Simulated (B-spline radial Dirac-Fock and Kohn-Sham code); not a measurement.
# 5d5/2 photoionisation of Sg³⁺ near threshold

System: Sg³⁺, [Rn] 5f14 6d3 (predicted ground configuration). The computed 5d5/2 threshold is 232.9 eV; without correlation, outer thresholds are uncertain by 1 to 2 eV. With an open shell the threshold is an average over the terms of the final ion.

Calculated with an atomic code on a B-spline grid, using the independent-particle Dirac-Slater model, thresholds from Dirac-Fock. Interchannel coupling and autoionising resonances are not included, so magnitudes near threshold are approximate.

```
kinetic energy (eV)  σ (Mb)      β
                1.5   0.672  -0.23
                2.3   0.664  -0.09
                3.7   0.652   0.09
                5.7   0.631   0.33
                9.0   0.598   0.60
               14.0   0.547   0.90
               21.9   0.473   1.16
               34.2   0.382   1.28
               53.5   0.287   1.09
               83.7   0.211   0.39
              130.9   0.173  -0.52
              204.6   0.168  -0.73
              319.9   0.173  -0.25
```

The cross section has a minimum of 0.17 Mb near 164 eV kinetic energy, a Cooper minimum, where a dipole matrix element changes sign; it needs a radial node in the bound orbital. It is largest at the lowest energy, 0.672 Mb. β ranges from -0.74 (at 163.6 eV) to 1.28.
